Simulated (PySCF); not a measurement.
Isomers of C5H6F2O. Theory: PySCF 2.14.0, density-fitted response routines, TDDFT wB97X-D/def2-SVPD, vertical, gas phase, core orbitals frozen in the response. Geometries: PBE0-D3(BJ)/def2-SVP; one conformer of each isolated species. Triplets are in the Tamm–Dancoff approximation.

Task: Rank by computed lowest singlet excitation energy, highest first.
A. `FC(F)O[C@]12C[C@H]1C2`
B. `C=C=CCOC(F)F`
C. `C=C/C=C\OC(F)F`
D. `FC(F)/C=C/[C@@H]1CO1`
E. `FC(F)/C=C\[C@@H]1CO1`
F. `C=C1C[C@@H]1OC(F)F`
G. `FCC1=CCO[C@H]1F`
H. `FC(F)[C@H]1C=CCO1`

Result: A (7.57 eV), G (7.03 eV), D (6.74 eV), E (6.56 eV), H (6.43 eV), F (6.23 eV), B (5.97 eV), C (5.60 eV).

```tsv
SMILES	S1 (eV)	HOMO (eV)	f (S1)	T1 (eV)	LUMO (eV)	S1 mainly
FC(F)O[C@]12C[C@H]1C2	7.57	-9.33	0.036	6.79	2.33	H→L (85%)
FCC1=CCO[C@H]1F	7.03	-9.67	0.298	4.45	1.43	H→L (85%)
FC(F)/C=C/[C@@H]1CO1	6.74	-9.71	0.225	4.31	1.13	H→L (65%)
FC(F)/C=C\[C@@H]1CO1	6.56	-9.76	0.024	4.15	0.93	H-1→L (88%)
FC(F)[C@H]1C=CCO1	6.43	-9.13	0.131	4.40	1.67	H→L (92%)
C=C1C[C@@H]1OC(F)F	6.23	-9.80	0.001	4.30	1.22	H-1→L (92%)
C=C=CCOC(F)F	5.97	-9.93	0.000	4.64	1.50	H-1→L (50%)
C=C/C=C\OC(F)F	5.60	-8.40	0.755	3.13	0.74	H→L (97%)
```

H and L stand for HOMO and LUMO.

- `FC(F)O[C@]12C[C@H]1C2`: Löwdin shares by element: HOMO carbon 63% or more, oxygen 10% (atoms not listed hold the other 27%); LUMO carbon 34% or more, hydrogen 21% or more (atoms not listed hold the other 45%).
- `FCC1=CCO[C@H]1F`: Löwdin shares by element: HOMO carbon 73% or more (atoms not listed hold the other 27%); LUMO carbon 67% or more, hydrogen 5% or more (atoms not listed hold the other 28%).
- `FC(F)/C=C/[C@@H]1CO1`: Löwdin shares by element: HOMO carbon 64% or more, oxygen 10% (atoms not listed hold the other 26%); LUMO carbon 73% or more (atoms not listed hold the other 27%).
- `FC(F)/C=C\[C@@H]1CO1`: Löwdin shares by element: HOMO carbon 67% or more, oxygen 9% (atoms not listed hold the other 24%); LUMO carbon 73% or more (atoms not listed hold the other 27%).
- `FC(F)[C@H]1C=CCO1`: Löwdin shares by element: HOMO carbon 45% or more, oxygen 20% (atoms not listed hold the other 36%); LUMO carbon 68% or more, hydrogen 5% or more (atoms not listed hold the other 26%).
- `C=C1C[C@@H]1OC(F)F`: Löwdin shares by element: HOMO carbon 81% or more (atoms not listed hold the other 19%); LUMO carbon 69% or more (atoms not listed hold the other 31%).
- `C=C=CCOC(F)F`: Löwdin shares by element: HOMO carbon 83% or more (atoms not listed hold the other 17%); LUMO carbon 75% or more (atoms not listed hold the other 25%).
- `C=C/C=C\OC(F)F`: Löwdin shares by element: HOMO carbon 79% or more (atoms not listed hold the other 21%); LUMO carbon 80% or more (atoms not listed hold the other 20%).

Time and hardware: 8 timed runs behind this (TDDFT wB97X-D/def2-SVPD; inputs of 14 atoms) took 56 s to 3.1 min of wall time each (median 2.2 min), on one thread (processor not recorded).
